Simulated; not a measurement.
# full-size tin-oxo football cages [(RSn)12O14(OH)6]2+: computed trends

6 gas-phase species were relaxed and their properties computed with PBE-D3(BJ)/def2-SVP. The same level gave the geometry.

Orbital energies are measured against the vacuum level. The electron affinity is E(N) − E(N + 1) at the parent's geometry. In the def2 sets, heavy atoms carry core potentials.

A: [(CH3Sn)12O14(OH)6]2+ (86 atoms, charge 2, multiplicity 1)
B: [(CH2=CHSn)12O14(OH)6]2+ (98 atoms, charge 2, multiplicity 1)
C: [(C2H5Sn)12O14(OH)6]2+ (122 atoms, charge 2, multiplicity 1)
D: [(CF3Sn)12O14(OH)6]2+ (86 atoms, charge 2, multiplicity 1)
E: [(CF3CH2Sn)12O14(OH)6]2+ (122 atoms, charge 2, multiplicity 1)
F: [(n-C4H9Sn)12O14(OH)6]2+ (194 atoms, charge 2, multiplicity 1)

| species | HOMO (eV) | LUMO (eV) | HOMO–LUMO gap (eV) | vertical electron affinity (Delta-SCF) (eV) |
|---|---|---|---|---|
| A | -10.98 | -7.45 | 3.53 | 6.11 |
| B | -10.85 | -7.43 | 3.42 | 6.15 |
| C | -10.45 | -7.23 | 3.22 | 5.95 |
| D | -12.02 | -9.04 | 2.98 | 7.70 |
| E | -11.69 | -8.23 | 3.46 | 6.92 |
| F | -10.13 | -6.96 | 3.17 | 5.76 |

The HOMO runs from -12.02 eV (D) to -10.13 eV (F), a spread of 1.89 eV. The LUMO runs from -9.04 eV (D) to -6.96 eV (F), a spread of 2.08 eV. The HOMO–LUMO gap runs from 2.98 eV (D) to 3.53 eV (A), a spread of 0.55 eV. The vertical electron affinity (Delta-SCF) runs from 5.76 eV (F) to 7.70 eV (D), a spread of 1.94 eV.

Limits: lone species in the gas phase, one start for each with no search for lower structures at the DFT level, no frequency check at the DFT level, no zero-point, thermal or spin–orbit terms unless named.

Codes: unnamed code.
